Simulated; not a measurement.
Reading a saddle point

A first-order saddle point of Si$_{2}$NH$_{9}$O, closed shell, PBE0-D4/def2-TZVP, with one imaginary mode of 1257i cm⁻¹:

```
13
angstrom
Si -0.3025 -0.3008 1.0534
N 1.2463 -1.2646 0.6485
O -1.2712 0.0102 -0.2301
Si -0.9986 1.0826 -1.4629
H -0.0373 0.6431 2.1624
H -1.0871 -1.3975 1.7057
H 1.5140 -0.1763 0.2754
H 0.9538 0.8640 0.1453
H 1.7444 -1.7090 1.4122
H 1.1387 -1.9151 -0.1222
H -0.7655 2.4675 -0.9886
H 0.1176 0.6389 -2.3374
H -2.2527 1.0567 -2.2616
```

Program: an electronic-structure code. Basis: def2-TZVPP and def2-QZVPP. Cores are frozen in the correlated methods. Extrapolation: Hartree–Fock as exp(−7.88 √X), correlation as X^−2.97.

**Question.** Which contacts change along the imaginary mode, and what lies on either side? (Judge from chemistry; the calculation decides.)

**Answer.** Computed: The step is Si₂NH₇O ([NH2][SiH2][O][SiH3]) + H₂ → Si₂H₆O ([SiH3][O][SiH3]) + NH₃, with the molecules in contact on both sides. Shortening one way: Si1–H8, N2–H7; lengthening the same way: Si1–N2, H7–H8.
```tsv
pair	one side (Å)	saddle (Å)	other side (Å)
Si1–H8	3.51	1.94	1.48
N2–H7	3.43	1.18	1.01
Si1–N2	1.70	1.87	2.59
H7–H8	0.75	1.19	2.87
```

**Question.** Which side is lower, and how far does the saddle lie above each? (Judge from chemistry; the value comes from the calculation.)

**Answer.** The calculation gives: The side with Si1–N2, H7–H8 short is lower by 0.354 eV; the saddle lies 2.266 eV above it and 1.912 eV above the other (CCSD(T) at an estimated basis limit (MP2 extrapolated from triple and quadruple zeta, plus CCSD(T) − MP2 in triple zeta); electronic energies).

The T1 diagnostic stays at or below 0.012.

Labels in which every atom is bracketed show which atoms are joined, not bond orders.

For scale, one of the runs: CCSD(T)/def2-TZVPP, 272 basis functions, launched by `dft run in.yaml --threads 8 --pin off --events-out ev --progress --plain --max-ram 19148MiB`. Time: 64 s of wall clock on 8 CPU threads of an Intel Xeon Platinum 8375C; the host was shared. Peak host memory: 6.9 GiB.
